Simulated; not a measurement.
Calculated with an electronic-structure code (gas phase, PBE0-D4/def2-TZVP geometries, no zero-point term in ΔE). CCSD(T)/CBS is the MP2 limit (def2-TZVPP, def2-QZVPP) plus CCSD(T) − MP2 in def2-TZVPP, frozen cores. DFT in def2-TZVPP. For Ga, Se outer-core shells are correlated without core-valence functions, which leaves a few kJ/mol of doubt a bond. Scalar relativity is left out up to krypton. One conformer a species, not always the lowest.

Consider the formal exchange of groups at the Se–Ga bond: `[F][Ga]([SH])[SeH]` + `OC1CC1` → `OC1([SeH])CC1` + `[F][GaH][SH]`.

(1) Is it downhill or uphill in electronic energy at CCSD(T)/CBS, and by how much? (Best estimate.)

(2) What do these levels give: PBE-D4, PBE0-D4, ωB97M-V, B2PLYP, PBE0, HF/def2-TZVPP, MP2/def2-TZVPP, SCS-MP2/def2-TZVPP, CCSD/def2-TZVPP, CCSD(T)/def2-TZVPP, MP2/def2-QZVPP, SCS-MP2/def2-QZVPP? (Estimate.)

Largest T1 diagnostic among the species: 0.014.

Results:

(1) The program gave: Uphill: ΔE = +133.2 kJ/mol.

(2) Computed: PBE-D4 126.7, PBE0-D4 133.8, ωB97M-V 129.5, B2PLYP 135.0, PBE0 135.9, HF/def2-TZVPP 150.5, MP2/def2-TZVPP 130.6, SCS-MP2/def2-TZVPP 130.7, CCSD/def2-TZVPP 134.8, CCSD(T)/def2-TZVPP 131.6, MP2/def2-QZVPP 131.0, SCS-MP2/def2-QZVPP 130.9 kJ/mol.

The D4 term adds −4.4 kJ/mol with B3LYP and −2.1 kJ/mol with PBE0; it sums over pairs of atoms, weighted by their polarisabilities, and B3LYP, whose exchange is more repulsive, gets the larger term. In def2-TZVPP, CCSD(T) changes the Hartree–Fock value by −18.9 kJ/mol (the triples alone add −3.2 kJ/mol) and MP2 changes it by −19.8 kJ/mol.

B3LYP here is the variant with VWN-RPA as its local correlation; programs differ in this.

Wall-clock times of runs on species here (5 to 11 atoms): PBE-D4/def2-TZVPP single point (4 runs), 1.2 to 3 s each on 2 to 4 threads; PBE0-D4/def2-TZVP vibrational analysis (3 runs), 31 to 77 s each on 2 to 4 threads, plus one NVIDIA H100 GPU for one of the runs. They ran on various AMD EPYC, Arm Neoverse and Intel Xeon processors (where recorded). Some hosts and some GPUs were shared with other jobs. The program was a development build.
